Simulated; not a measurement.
Ideal-gas functions of B$_{2}$FH$_{5}$Si, SMILES `FBB[SiH3]` at 298.15 K and 1 bar, from a frequency run at PBE0-D4/def2-TZVP.

Molar mass 73.75 g/mol, point group C1 (symmetry number 1), electronic degeneracy 1, moments of inertia 29.955, 233.109, 244.934 u Å². Harmonic wavenumbers (cm⁻¹, unscaled): 51, 95, 180, 247, 431, 500, 569, 732, 761, 870, 884, 920, 951, 976, 1102, 1341, 2191, 2215, 2224, 2518, 2608.

Use S(trans) = R[1.5 ln M + 2.5 ln T − 1.1517]; rotational temperatures θ = 24.2544 K / I; S(rot) = R[ln(√π/σ · √(T³/θAθBθC)) + 1.5]; for each mode x = 1.438777 ν̃/T, S = R[x/(eˣ − 1) − ln(1 − e⁻ˣ)] and H = RT x/(eˣ − 1); 1 cm⁻¹ = 0.0119627 kJ/mol; R = 8.31446 J/(mol·K).

Q: By hand: the entropy, in J/(mol·K).

A: Translation 162.5. Rotation: θ = 0.8097, 0.104, 0.099 K, giving 108.2. Vibration, mode by mode: 19.99, 14.87, 9.74, 7.33, 3.58, 2.75, 2.12, 1.13, 1.01, 0.66, 0.62, 0.54, 0.48, 0.43, 0.26, 0.10, 0.00, 0.00, 0.00, 0.00, 0.00, in all 65.6. Electronic 0.0. Sum 336.3 J/(mol·K).

Q: By hand: H − E and G − E in kJ/mol, counted from the electronic energy.

A: Zero-point energy ½ × 22366 × 0.0119627 = 133.8; thermal vibration 10.0; translation, rotation and pV give 4 RT = 9.9. H − E = 153.7 kJ/mol, and G − E = 153.7 − 298.15 × 336.3/1000 = 53.4 kJ/mol.

Vibration gives 20 % of the entropy, 34.9 J/(mol·K) of it from the modes under 150 cm⁻¹: soft modes count most, and the harmonic formula is weakest for them. The sum counts one conformer and one mirror image; others add a mixing term.

Wall-clock times of runs on this molecule (9 atoms): PBE0-D4/def2-TZVP vibrational analysis, 1.8 min; PBE0-D4/def2-TZVP relaxation, 1.8 min. They ran on 2 threads of Arm Neoverse V1. The hosts were shared, so the times are rough. The program was a development build.
